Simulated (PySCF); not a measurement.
revPBE on Fr⁻ (francium, charge -1), [Rn] 7s2, closed-shell 1S. Calculation: PySCF 2.14, in aug-cc-pVTZ-X2C (10s9p7d4f, 100 functions); scalar relativity by spin-free X2C-1e.

```
cycle= 1 E= -24263.5678566059  delta_E= -0.00353  |g|= 0.0271  |ddm|= 2.12
cycle= 2 E= -24263.5676854413  delta_E= 0.000171  |g|= 0.0278  |ddm|= 1.22
cycle= 3 E= -24263.5696122844  delta_E= -0.00193  |g|= 0.000729  |ddm|= 0.655
cycle= 4 E= -24263.5696148645  delta_E= -2.58e-06  |g|= 0.000327  |ddm|= 0.0179
cycle= 5 E= -24263.5696154021  delta_E= -5.38e-07  |g|= 5.35e-05  |ddm|= 0.0161
cycle= 6 E= -24263.5696154176  delta_E= -1.56e-08  |g|= 4.18e-06  |ddm|= 0.000885
cycle= 7 E= -24263.5696154177  delta_E= -4.37e-11  |g|= 5.29e-07  |ddm|= 0.000306
converged SCF energy = -24263.5696154177  <S^2> = -6.3948846e-14  2S+1 = 1
```

Highest occupied orbital energy: 0.670 eV; ⟨L²⟩ = 0.00; populations by l: s 14.00, p 30.00, d 30.00, f 14.00.

**Question.** Can this result be used?

**Answer.** With care. The run converged. Spin-orbit coupling, which splits the p, d and f shells strongly at this Z, is absent. At revPBE the highest occupied level has a positive energy, so only the finite basis holds that electron; in a semilocal or global hybrid functional this comes from self-interaction and does not mean that the real anion is unbound.
